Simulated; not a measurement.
Reading a saddle point

A first-order saddle point of BH$_{5}$O$_{3}$, closed shell, PBE0-D4/def2-TZVP, with one imaginary mode of 1401i cm⁻¹:

```json
{"atom": "B1", "x (Å)": "-0.1637", "y (Å)": "0.0087", "z (Å)": "0.1560"}
{"atom": "H2", "x (Å)": "-0.4131", "y (Å)": "1.3123", "z (Å)": "-0.3333"}
{"atom": "O3", "x (Å)": "-1.2910", "y (Å)": "-0.7846", "z (Å)": "0.0569"}
{"atom": "O4", "x (Å)": "0.4852", "y (Å)": "0.0840", "z (Å)": "1.3788"}
{"atom": "H5", "x (Å)": "0.3922", "y (Å)": "0.9016", "z (Å)": "-0.9077"}
{"atom": "O6", "x (Å)": "0.9055", "y (Å)": "-0.1763", "z (Å)": "-1.0057"}
{"atom": "H7", "x (Å)": "-1.6440", "y (Å)": "-0.8585", "z (Å)": "-0.8301"}
{"atom": "H8", "x (Å)": "-0.0511", "y (Å)": "-0.2876", "z (Å)": "2.0817"}
{"atom": "H9", "x (Å)": "1.7800", "y (Å)": "-0.1996", "z (Å)": "-0.5966"}
```

Program: an electronic-structure code. Basis: def2-TZVPP and def2-QZVPP. Cores are frozen in the correlated methods. Extrapolation: Hartree–Fock as exp(−7.88 √X), correlation as X^−2.97.

**Question.** Which contacts change along the imaginary mode, and what lies on either side? (A judgement: the text doesn't fix the answer.)

**Answer.** By the calculation: The step is BH₃O₂ ([OH][BH][OH]) + H₂O → BH₃O₃ ([OH][B]([OH])[OH]) + H₂, with the molecules in contact on both sides. Shortening one way: B1–O6, H2–H5; lengthening the same way: B1–H2, H5–O6.
```
 pair  one side (Å)  saddle (Å)  other side (Å)
B1–O6          3.84        1.59            1.37
H2–H5          4.05        1.07            0.75
B1–H2          1.20        1.41            3.81
H5–O6          0.96        1.20            2.73
```

**Question.** Which side is lower, and how far does the saddle lie above each? (Judge from chemistry; the value comes from the calculation.)

**Answer.** Computed: The side with B1–O6, H2–H5 short is lower by 0.882 eV; the saddle lies 2.497 eV above it and 1.615 eV above the other (CCSD(T) at an estimated basis limit (MP2 extrapolated from triple and quadruple zeta, plus CCSD(T) − MP2 in triple zeta); electronic energies).

T1 diagnostic: at most 0.013.

The step is the kind of ligand exchange by which a precursor binds to a hydroxyl group, or is hydrolysed, in atomic layer deposition of oxides.

Labels in which every atom is bracketed show which atoms are joined, not bond orders.

For scale, one of the runs: CCSD(T)/def2-TZVPP, 194 basis functions, launched by `dft run in.yaml --threads 4 --pin off --events-out ev --progress --plain --max-ram 9574MiB`. Time: 31 s of wall clock on 4 CPU threads of an Intel Xeon Platinum 8259CL; the host was shared. Peak host memory: 2.5 GiB.
